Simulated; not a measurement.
Reactions of CH$_{4}$AlFS (`FC[S][AlH2]`).

Calculated with an electronic-structure code (gas phase, PBE0-D4/def2-TZVP geometries, no zero-point term in ΔE). CCSD(T)/CBS adds triple-zeta CCSD(T) − MP2 to the extrapolated MP2 energy (def2 sets, frozen cores). This one scheme is used for every species. DFT in def2-TZVPP. Each species was taken in one conformer, which may not be the lowest. Close contacts that the SMILES don't draw, and that count in the energies: Al···F 2.00 Å in `FC[S][AlH2]`; Cl···Al 2.57 Å in `O[Si](F)([AlH2])CCl`.

```
                                                      reaction  CCSD(T)/CBS(def2) (eV)
          `FC[S][AlH2]` + `CC(C)N` → `CC(C)[NH][AlH2]` + `FCS`                    0.26
                     `FC[S][AlH2]` + NH₃ → `NC[S][AlH2]` + H–F                   -0.02
             `FC[S][AlH2]` + `N=CS` → `[AlH2]/[N]=C\S` + `FCS`                    0.34
`FC[S][AlH2]` + `O[SiH](F)CCl` → `O[Si](F)([AlH2])CCl` + `FCS`                    1.24
                 `FC[S][AlH2]` + ethane → `CCC[S][AlH2]` + H–F                   -0.48
 `FC[S][AlH2]` + `OC[SiH](F)F` → `F[SiH](F)C[O][AlH2]` + `FCS`                       ?
                        `FC[S][AlH2]` → `[CH]F` + `[AlH2][SH]`                    3.71
                `FC[S][AlH2]` + `NBO` → `OB[NH][AlH2]` + `FCS`                    0.38
              `FC[S][AlH2]` + `CBNC` → `CN[BH][AlH2]` + `CSCF`                       ?
    `FC[S][AlH2]` + `CN[SiH3]` → `CN([SiH3])CF` + `[AlH2][SH]`                       ?
```

Problem. Fill in the missing values. (Estimate.)

Solution. The calculation gave: `FC[S][AlH2]` + `OC[SiH](F)F` → `F[SiH](F)C[O][AlH2]` + `FCS`: -0.19 eV; `FC[S][AlH2]` + `CBNC` → `CN[BH][AlH2]` + `CSCF`: +2.09 eV; `FC[S][AlH2]` + `CN[SiH3]` → `CN([SiH3])CF` + `[AlH2][SH]`: -0.21 eV.

Largest T1 diagnostic: 0.018, for `[CH]F`.

Wall-clock times of runs on species here (2 to 15 atoms): PBE0-D4/def2-TZVPP single point (24 runs), 0.15 to 6 s each; PBE0-D4/def2-TZVP relaxation (24 runs), 0.76 to 81 s each; CCSD(T)/def2-TZVPP single point (24 runs), 0.25 s to 17 min each; PBE0-D4/def2-TZVP vibrational analysis (19 runs), 1.2 s to 4.8 min each. They ran on 2 to 4 threads of various AMD EPYC, Arm Neoverse and Intel Xeon processors (where recorded). Some hosts were shared, and the program was a development build.
